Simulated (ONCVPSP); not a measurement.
## Pseudopotential generation for sulfur (S): ONCV, PBEsol, scalar-relativistic.

S, optimised norm-conserving Vanderbilt (ONCV), made with ONCVPSP 4.0.1 (PBEsol, scalar-relativistic). Core [He], reference 2s2 2p6 3s2 3p2 (charge +2). Waves: 2s+3s: rc 0.70 bohr, ncon 3, nbas 6, qcut 15 1/bohr, 2 projectors; 2p+3p: rc 0.85 bohr, ncon 4, nbas 6, qcut 12.9 1/bohr, 2 projectors; d scattering state at 0.1 Ha: rc 0.65 bohr, ncon 4, nbas 7, qcut 14.4 1/bohr, 3 projectors, debl 1.7 Ha. Local part: polynomial inside 0.45 bohr (lpopt 2, dvloc0 0 Ha). Core correction: Teter function, fcfact 3.5, rcfact 1.2.

All-electron outer shells of the reference configuration (PBEsol, scalar-relativistic, ld1.x):

```csv
shell,level (eV),outermost node (bohr),outermost maximum (bohr)
1s,-2428.18,–,0.06
2s,-236.94,0.13,0.39
2p,-182.09,–,0.33
3s,-39.32,0.60,1.37
3p,-27.94,0.57,1.50
```

Problem. Does the generator finish with these settings?

Solution. No. ONCVPSP 4.0.1 stopped with "test_data: must have ncon+3 <= nbas <= ncon+5, l= 1": the input breaks a rule of the program on the basis size: nbas must lie between ncon + 3 and ncon + 5.

Cost: the ONCVPSP run behind this lasted 0.01 s of wall time on one thread (processor not recorded).
